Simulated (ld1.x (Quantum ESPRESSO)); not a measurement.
# Logarithmic derivatives: plutonium, ultrasoft

* Element: plutonium
* Generator: ld1.x (Quantum ESPRESSO) 7.5
* Type: ultrasoft
* Functional: PBE
* Relativity: scalar-relativistic
* Frozen core: [Xe] 4f14 5d10
* Valence charge: 16
* Reference configuration: 5f6 6s2 6p6 6d1 7s1 7p0
* Partial waves: 6s (bound): rcut 2.15, rcutus 2.30 bohr; 7s (bound): rcut 2.15, rcutus 2.30 bohr; 6p (bound): rcut 2.45, rcutus 2.80 bohr; 7p (bound, empty): rcut 2.45, rcutus 2.80 bohr; 6d (bound): rcut 3.95, rcutus 4.30 bohr; 6d channel at 4.05 Ry: rcut 3.95, rcutus 4.30 bohr; 5f (bound): rcut 1.15, rcutus 1.60 bohr; 5f channel at 2.05 Ry: rcut 1.15, rcutus 1.60 bohr
* Local potential: all-electron potential smoothed inside 2.22 bohr (lloc = -1)
* Core correction: none
* Augmentation charge: PSQ, radius 0.95 bohr

The phase is arctan(r·u′/u) with u = r·R(r), unwrapped; energies in Ry, scanned from -6 to 5 Ry. A pole is an energy at which the radial function vanishes at the test radius. The pseudo phase is shifted by a multiple of π to meet the all-electron one at the reference energy, and phase errors are pseudo minus all-electron; the curves can meet again beyond the range given. Levels narrower than the energy grid can be missing from the lists of poles.

Question: For each channel, where are the poles, and over which energies does the pseudopotential scatter like the atom?

Answer:

```csv
channel,radius (bohr),reference energy (Ry),"poles, all-electron","poles, pseudo",unbroken range about the reference energy with phases within 0.05 rad,phase error 1 Ry above the reference energy (rad)
s,4.66,-0.27,"0.14, 2.82","0.14, 2.84",below 4.3,+0.001
d,4.66,-0.08,"0.12, 2.09","0.10, 1.71, 4.74",below 0.3,-1.084
f,4.66,-0.11,"-0.10, 1.54, 4.04","-0.10, 1.54, 4.05",the whole range,+0.000
```

The ghost test of this file was not conclusive. Its overlap operator is not positive definite in a basis up to 400 Ry (lowest eigenvalue p -0.08), so the file is unfit for use: the generalised eigenproblem breaks down once the basis is large enough, and its test numbers describe a broken file.

Phases in the f channel:

```tsv
E (Ry)	all-electron	pseudo
-6.00	1.485	1.485
-5.74	1.483	1.483
-5.48	1.481	1.481
-5.22	1.479	1.479
-4.96	1.477	1.477
-4.70	1.474	1.474
-4.44	1.472	1.472
-4.18	1.469	1.469
-3.92	1.466	1.466
-3.66	1.462	1.462
-3.40	1.459	1.459
-3.14	1.454	1.454
-2.88	1.450	1.450
-2.62	1.444	1.444
-2.36	1.438	1.438
-2.10	1.431	1.431
-1.84	1.423	1.423
-1.58	1.413	1.413
-1.32	1.401	1.401
-1.06	1.386	1.386
-0.80	1.365	1.365
-0.54	1.335	1.335
-0.28	1.278	1.278
-0.02	-1.839	-1.839
0.24	-2.001	-2.000
0.50	-2.376	-2.376
0.76	-3.738	-3.738
1.02	-4.428	-4.428
1.28	-4.617	-4.617
1.54	-4.712	-4.712
1.80	-4.785	-4.785
2.06	-4.869	-4.869
2.32	-5.029	-5.029
2.58	-5.739	-5.738
2.84	-7.355	-7.354
3.10	-7.649	-7.649
3.36	-7.746	-7.746
3.62	-7.798	-7.798
3.88	-7.835	-7.835
4.14	-7.864	-7.864
4.40	-7.893	-7.893
4.66	-7.925	-7.924
4.92	-7.967	-7.966
```

The calculation behind this took 2.6 s on one thread (processor not recorded).
